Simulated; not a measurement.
Question: Coherent X-ray form factor from a spherical all-electron density. Calculated with a radial shooting solver on a logarithmic mesh with Libxc functionals: scalar-relativistic Kohn-Sham, PBE, spin-polarised, spherical densities, finite nucleus; Fermi nuclear charge, rms radius of each element as measured or else 0.836 A^(1/3) + 0.57 fm.

| sin(theta)/lambda (1/angstrom) | f0 (electrons) |
|---|---|
| 0.05 | 96.126 |
| 0.1 | 93.645 |
| 0.15 | 89.926 |
| 0.2 | 85.450 |
| 0.25 | 80.674 |
| 0.3 | 75.950 |
| 0.4 | 67.410 |
| 0.5 | 60.386 |
| 0.6 | 54.643 |
| 0.8 | 45.758 |
| 1 | 39.164 |
| 1.25 | 32.901 |
| 1.5 | 27.881 |
| 2 | 20.253 |

The species is in the configuration that NIST lists as its ground one. Which atom or ion scatters so?

Answer: The fermium ion Fm3+, [Rn] 5f11. Extrapolating in s^2 from the first two rows gives f0(0) = 97.0, near the electron count 97; among species with that count, the fall with angle is slower the higher Z, and the table is that of Z = 100; from so few rows the species is fixed only to a neighbour or two.

The run behind this took 0.33 s of wall time on one thread (processor not recorded).
